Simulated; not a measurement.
Md II, 100 electrons, occupied as [Rn] 5f13 7s1. Calculated with a radial shooting solver on a logarithmic mesh with Libxc functionals: scalar-relativistic Kohn-Sham, PBE, spin-unpolarised, spherical densities, point nucleus.

Local quantities along the radius. ELF = 1/(1 + alpha^2) is the electron localisation function; alpha = (tau - tau_W)/tau_unif compares the Pauli kinetic energy density with that of the uniform gas; r v_xc is r times the local exchange-correlation potential (hartree bohr); -r V(r) is the screened charge that the Kohn-Sham potential presents (atomic units). tau is taken from the large components.

| r (bohr) | ELF | alpha | r v_xc | -r V(r) |
|---|---|---|---|---|
| 0.000689 | 1.000 | 0.01540 | -0.1639 | 100.5 |
| 0.0009565 | 1.000 | 0.01852 | -0.1859 | 100.3 |
| 0.001338 | 0.999 | 0.02333 | -0.2166 | 100.0 |
| 0.001858 | 0.999 | 0.03087 | -0.2553 | 99.61 |
| 0.002579 | 0.998 | 0.04389 | -0.3022 | 99.06 |
| 0.00358 | 0.995 | 0.06862 | -0.3551 | 98.30 |
| 0.00497 | 0.986 | 0.1211 | -0.4094 | 97.30 |
| 0.0069 | 0.943 | 0.2464 | -0.4579 | 95.96 |
| 0.009655 | 0.752 | 0.5737 | -0.4942 | 94.16 |
| 0.0134 | 0.417 | 1.182 | -0.5178 | 91.86 |
| 0.01861 | 0.356 | 1.344 | -0.5693 | 88.92 |
| 0.02583 | 0.608 | 0.8033 | -0.7205 | 85.24 |
| 0.03585 | 0.749 | 0.5785 | -0.8576 | 80.65 |
| 0.04977 | 0.550 | 0.9051 | -0.8947 | 75.02 |
| 0.06965 | 0.360 | 1.333 | -0.9288 | 68.17 |
| 0.09669 | 0.652 | 0.7299 | -1.177 | 60.58 |
| 0.1342 | 0.585 | 0.8429 | -1.230 | 52.10 |
| 0.1863 | 0.341 | 1.390 | -1.196 | 43.08 |
| 0.2587 | 0.695 | 0.6624 | -1.508 | 34.16 |
| 0.3591 | 0.503 | 0.9939 | -1.383 | 25.87 |
| 0.5024 | 0.390 | 1.251 | -1.289 | 18.48 |
| 0.6975 | 0.630 | 0.7669 | -1.458 | 12.35 |
| 0.9682 | 0.460 | 1.083 | -1.340 | 7.611 |
| 1.344 | 0.502 | 0.9969 | -1.249 | 4.613 |
| 1.866 | 0.419 | 1.178 | -1.040 | 2.923 |
| 2.611 | 0.135 | 2.532 | -0.7473 | 2.039 |
| 3.625 | 0.114 | 2.789 | -0.5879 | 1.670 |
| 5.032 | 0.378 | 1.283 | -0.4496 | 1.463 |
| 6.985 | 0.482 | 1.036 | -0.3136 | 1.314 |
| 9.696 | 0.118 | 2.733 | -0.1115 | 1.111 |

On this mesh the ELF has minima near r = 0.016, 0.070, 0.19, 0.42, 3.1 bohr, which separate the shells, and maxima near 0.036 (0.75), 0.11 (0.70), 0.26 (0.70), 0.70 (0.63), 1.6 (0.50), 5.9 (0.49).

Timing: the calculation behind this took 0.23 s on one thread (processor not recorded).
